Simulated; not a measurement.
The numbers below are computed, except where a source is named.
Species: Pu III. Configuration: [Rn] 5f5.5 7s0.5 (fractional occupations, a model configuration).

Level of theory: scalar-relativistic Kohn-Sham, r2SCAN, spin-unpolarised, spherical densities, finite nucleus; meta-GGA in the generalised Kohn-Sham scheme; Fermi nuclear charge, rms radius 5.8948 fm (a radial shooting solver on a logarithmic mesh with Libxc functionals).

Energy parts (hartree):
| part | energy |
|---|---|
| total | -29551.9357 |
| kinetic | 35024.5346 |
| electron-nucleus | -75003.6477 |
| Hartree | 10917.6374 |
| exchange-correlation | -490.4600 |

Orbitals (lengths in bohr, moments of r in powers of bohr; <r^-3> diverges for s and p1/2; r(90%) holds 90 % of the orbital's charge):
\begin{tabular}{lrrrrr}
orbital & occ. & eigenvalue (hartree) & <r> & r(90%) & <r^-3> \\ \hline
1s & 2 & -4495.426 & 0.01322 & 0.0245 & - \\
2s & 2 & -849.3494 & 0.05548 & 0.0868 & - \\
2p & 6 & -700.7123 & 0.05199 & 0.0851 & 52100 \\
3s & 2 & -216.9162 & 0.1431 & 0.210 & - \\
3p & 6 & -175.7238 & 0.1478 & 0.221 & 12770 \\
3d & 10 & -140.9721 & 0.1347 & 0.208 & 1387 \\
4s & 2 & -56.69253 & 0.3092 & 0.442 & - \\
4p & 6 & -43.20048 & 0.3336 & 0.481 & 3396 \\
4d & 10 & -29.92695 & 0.3460 & 0.511 & 338.2 \\
4f & 14 & -16.03145 & 0.3405 & 0.526 & 76.11 \\
5s & 2 & -13.15003 & 0.6413 & 0.904 & - \\
5p & 6 & -8.94738 & 0.7216 & 1.03 & 813.4 \\
5d & 10 & -4.56631 & 0.8431 & 1.23 & 67.01 \\
5f & 5.5 & -0.63804 & 1.341 & 2.18 & 6.858 \\
6s & 2 & -2.41810 & 1.417 & 2.01 & - \\
6p & 6 & -1.41155 & 1.741 & 2.51 & 129.7 \\
7s & 0.5 & -0.54502 & 3.486 & 4.97 & - \\
\end{tabular}

The highest occupied level is 7s at -14.831 eV. The density falls to 0.001 e/bohr^3 at r = 4.06 bohr.

Run time: the run behind this took 0.26 s of wall time on one thread (processor not recorded).
